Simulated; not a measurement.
Reactions of CH$_{3}$FSeZn (`[F][Zn][CH2][SeH]`).

Gas-phase electronic energies from the program, PBE0-D4/def2-TZVP geometries. CBS: MP2 limit from def2 TZ/QZ plus the TZ coupled-cluster correction, frozen cores. This one scheme is used for every species. For Se outer-core shells are correlated without core-valence functions, which leaves a few kJ/mol of doubt a bond. Scalar relativity is left out up to krypton. Each species was taken in one conformer, which may not be the lowest. Close contacts that the SMILES don't draw, and that count in the energies: Se···Al 2.74 Å in `[OH][Al]([F])[CH2][SeH]`.

Q: Order these by ΔE at CCSD(T)/CBS, lowest first. (Estimate.)
A. `[F][Zn][CH2][SeH]` + H₂ → H₂Se + `[CH3][Zn][F]`
B. `[F][Zn][CH2][SeH]` + HCl → `[F][Zn][CH2]Cl` + H₂Se
C. `[F][Zn][CH2][SeH]` + `C#CC` → `C#[C][Zn][F]` + `CC[SeH]`
D. `[F][Zn][CH2][SeH]` + `CC=C=N` → `CC([SeH])=C=N` + `[CH3][Zn][F]`
E. `[F][Zn][CH2][SeH]` + `C[O][Al]([OH])[F]` → `C[O][Zn][F]` + `[OH][Al]([F])[CH2][SeH]`
F. `[F][Zn][CH2][SeH]` + `OB(O)O[SiH3]` → `OB(O)[O][Zn][F]` + `[SiH3]C[SeH]`

A: A (-72.6 kJ/mol), C (-34.1 kJ/mol), D (-15.8 kJ/mol), B (+29.1 kJ/mol), F (+51.9 kJ/mol), E (+85.4 kJ/mol).

Largest T1 diagnostic: 0.017, for `C[O][Zn][F]`.

Wall-clock times of runs on species here (2 to 10 atoms): PBE0-D4/def2-TZVP relaxation (17 runs), 0.15 s to 6.3 min each; PBE0-D4/def2-TZVP vibrational analysis (15 runs), 0.15 s to 4 min each. They ran on 2 to 4 threads of various AMD EPYC, Arm Neoverse and Intel Xeon processors (where recorded). Some hosts were shared, so the times are rough. The program was a development build.
